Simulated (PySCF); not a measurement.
## Frontier orbitals and the lowest excitations

Compound: C₆H₈F₄.
Atom-mapped SMILES: `[F:1][CH2:2]/[CH:3]=[CH:4]\[CH2:5][CH2:6][C:7]([F:8])([F:9])[F:10]` (hydrogens: H11, H12 on C2; H13 on C3; H14 on C4; H15, H16 on C5; H17, H18 on C6)

Structure used (PBE0-D3(BJ)/def2-SVP), in Å, numbered top down from 1:
```xyz
18
C6H8F4 angstrom
F     -3.158    0.377    1.670
C     -1.839    0.288    1.295
C     -1.660    0.823   -0.086
C     -0.842    0.352   -1.032
C      0.039   -0.857   -0.940
C      1.531   -0.550   -0.804
C      1.910    0.131    0.487
F      1.393   -0.506    1.549
F      3.237    0.154    0.643
F      1.483    1.396    0.545
H     -1.517   -0.762    1.385
H     -1.238    0.883    2.007
H     -2.240    1.730   -0.291
H     -0.783    0.910   -1.974
H     -0.263   -1.503   -0.102
H     -0.086   -1.457   -1.857
H      2.112   -1.484   -0.845
H      1.889    0.091   -1.624
```

Computed with TDDFT B3LYP/def2-SVPD, vertical, gas phase, core orbitals frozen in the response in PySCF.

Kohn–Sham orbitals with the atoms that hold most of them (Löwdin shares over 4%, at most four atoms; ? is withheld):

| orbital | ε (eV) | atoms |
| --- | --- | --- |
| HOMO-3 | -10.23 | C5 18%, C6 16%, H16 9%, C4 9% |
| HOMO-2 | -9.68 | F1 50%, C2 20%, H12 10%, H11 7% |
| HOMO-1 | -9.29 | ? |
| HOMO | ? | C4 34%, C3 34%, C2 7%, C5 6% |
| LUMO | -0.51 | ? |
| LUMO+1 | 0.26 | C6 14%, C4 12%, C5 12%, H16 11% |
| LUMO+2 | 0.71 | H11 14%, H15 14%, C2 12%, H14 11% |

Problem. Which atoms hold the HOMO-1, and with what shares?

Solution. F1 (bonded to C) 23%; C2 (bonded to C, F and 2 H) 17%; C3 (bonded to 2 C and H) 15%; C4 (bonded to 2 C and H) 11%. By element: carbon 44% or more, fluorine 23% or more.

Problem. Give the leading atoms of the LUMO.

Solution. C4 (bonded to 2 C and H) 28%; C3 (bonded to 2 C and H) 28%; C2 (bonded to C, F and 2 H) 8%; C5 (bonded to 2 C and 2 H) 6%.

Problem. What is the HOMO energy, and the HOMO–LUMO gap?

Solution. ε(HOMO) = -7.46 eV; the gap is 6.96 eV (0.2556 hartree).

Problem. How does S1 compare with the orbital gap of 6.96 eV?

Solution. S1 is at 6.72 eV (f = 0.172), 0.23 eV below the gap, made of HOMO→LUMO (53%), HOMO→LUMO+1 (44%). Without the coupling terms of the response equations the lowest excitation would equal the gap.

Problem. Give energy, strength and leading configuration of S4 and S7, and follow the Löwdin shares of the leading atoms from the occupied to the empty orbital.

Solution. 
- S4 (7.49 eV, f 0.012), HOMO-1→LUMO (94%): F1 23% → at most 7%, C2 17% → 8%, C4 11% → 28%, C3 15% → 28%
- S7 (8.17 eV, f 0.030), HOMO-2→LUMO (84%): F1 50% → at most 7%, C2 20% → 8%, C4 at most 7% → 28%, C3 at most 7% → 28%

One conformer stands for the species.

The TDDFT B3LYP/def2-SVPD run behind this (18 atoms in its input) needed 4.2 min of wall time on one thread of Arm Neoverse N1, with a peak memory of 1.2 GiB. The host was shared, so the time is rough.
